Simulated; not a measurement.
A set of 12 reactions (redistribution), with CCSD(T)/CBS values in kJ/mol:

| reaction | ΔE |
| --- | --- |
| `B[SiH](F)CC` + `[F][Ga]([F])[SeH]` → `B[SiH](F)[SeH]` + `C[CH2][Ga]([F])[F]` | 10.0 |
| `CB(N)[SiH2]Cl` + `O[B-]1(O)OC(C(F)(F)F)=CC(C(F)(F)F)=[O+]1` → `CB(N)[SiH2]O` + `O[B-]1(Cl)OC(C(F)(F)F)=CC(C(F)(F)F)=[O+]1` | 39.5 |
| `COB(O)O[SiH3]` + `[CH3][SnH2][SiH2]S` → `COB(S)O[SiH3]` + `[CH3][SnH2][SiH2]O` | 35.0 |
| `OC[B](Cl)[GeH3]` + `NC[TeH]` → `NB(Cl)CO` + `[GeH3][CH2][TeH]` | -213.5 |
| `FC1N[SiH2]1` + `[AlH2][CH]1O[SiH2][SiH2]1` → `F[C@H]1N[Si@@H]1[AlH2]` + `C1O[SiH2][SiH2]1` | -12.3 |
| `NB[SeH]` + `[CH3][GeH]([F])[GeH3]` → `[CH3][GeH]([F])[SeH]` + `N[BH][GeH3]` | 23.9 |
| `[SiH3][AlH][Cl]` + `SBCl` → `[AlH2][SiH3]` + `SB(Cl)Cl` | 101.9 |
| `[F][Ga]([F])[O][SiH3]` + `[NH]=[Mo](=[NH])([NH2])[Cl]` → `[NH2][Ga]([F])[O][SiH3]` + `[NH]=[Mo](=[NH])([F])[Cl]` | -18.6 |
| `F[Si](F)(Br)[O][InH2]` + `BC(F)F` → `F[CH](F)[InH2]` + `BO[Si](F)(F)Br` | -15.7 |
| `COB(C)O` + `OCS[SiH3]` → `CB(O)SCO` + `CO[SiH3]` | 30.7 |
| `[SiH3]S[CH2][GeH3]` + `C=N[SiH2]C` → `C[SiH2][GeH3]` + `C=NCS[SiH3]` | 56.0 |
| `CS[SiH2][SeH]` + `[NH2][Al]([F])[PH]O` → `OP[SiH2][SeH]` + `C[S][Al]([NH2])[F]` | -25.9 |

Program: an electronic-structure code. Geometries: PBE0-D4/def2-TZVP. ΔE: electronic, gas phase. CCSD(T)/CBS adds triple-zeta CCSD(T) − MP2 to the extrapolated MP2 energy (def2 sets, frozen cores). This one scheme is used for every species. Functionals use def2-TZVPP. B3LYP here is the variant with VWN-RPA as its local correlation; programs differ in this. def2 core potentials past Kr. For Br, Ga, Ge, In, Mo, Se, Sn, Te outer-core shells are correlated without core-valence functions, which leaves a few kJ/mol of doubt a bond. Scalar relativity is left out up to krypton. One conformer a species, not always the lowest. Close contacts that the SMILES don't draw, and that count in the energies: Se···B 2.25 Å in `B[SiH](F)[SeH]`.

Task: Give the mean, mean absolute and largest difference (level minus CCSD(T)/CBS, kJ/mol) for: PBE-D4, ωB97X-V, ωB97M-V, B2PLYP, r2SCAN, PBE0, B3LYP, HF/def2-TZVPP, MP2/def2-TZVPP, SCS-MP2/def2-TZVPP, MP2/def2-QZVPP, SCS-MP2/def2-QZVPP, MP2/CBS(def2), CCSD/CBS(def2). (Best estimate.)

Result: The calculation gave: 
```
             level  mean  mean absolute  largest
            PBE-D4  -4.9            9.9    -26.4
           ωB97X-V  -0.3            2.8      8.6
           ωB97M-V  -0.2            2.4     -7.7
            B2PLYP   0.0            1.9      6.3
            r2SCAN  -2.3            4.7     -9.6
              PBE0  -2.2            6.5    -14.5
             B3LYP  -0.3            4.2    -10.4
     HF/def2-TZVPP   8.5           10.7     70.5
    MP2/def2-TZVPP  -0.4            4.8     11.7
SCS-MP2/def2-TZVPP   0.7            4.1      8.9
    MP2/def2-QZVPP  -0.3            4.7    -10.3
SCS-MP2/def2-QZVPP   1.0            4.0      8.0
     MP2/CBS(def2)  -0.4            4.6    -10.1
    CCSD/CBS(def2)   1.4            2.0     10.2
```

The largest T1 diagnostic in the set is 0.021, for `[NH]=[Mo](=[NH])([F])[Cl]` (customary mark 0.02).

CCSD(T)/CBS is a level of theory with its own doubt, and the functionals carry their triple-zeta basis error, so these figures describe this set and don't rank the functionals.

Wall-clock times of runs on species here (5 to 19 atoms): PBE-D4/def2-TZVPP single point (48 runs), 1.1 to 7.5 s each on 2 to 11 threads, plus one NVIDIA H100 GPU for 5 of the runs; wB97X-V/def2-TZVPP single point (48 runs), 2.9 to 20 s each on 2 to 11 threads, plus one NVIDIA H100 GPU for 5 of the runs; wB97M-V/def2-TZVPP single point (48 runs), 3.6 to 29 s each on 2 to 11 threads, plus one NVIDIA H100 GPU for 5 of the runs; MP2/def2-QZVPP single point (44 runs), 3.4 to 44 s each on 2 to 11 threads, plus one NVIDIA H100 GPU for 8 of the runs; PBE0-D4/def2-TZVP relaxation (48 runs), 5.5 s to 4.7 min each on 2 to 11 threads, plus one NVIDIA H100 GPU for 8 of the runs; PBE0-D4/def2-TZVP vibrational analysis (30 runs), 26 s to 3.8 min each on 2 to 4 threads, plus one NVIDIA H100 GPU for one of the runs. They ran on various AMD EPYC, Arm Neoverse and Intel Xeon processors (where recorded). Some hosts and some GPUs were shared, and the program was a development build.
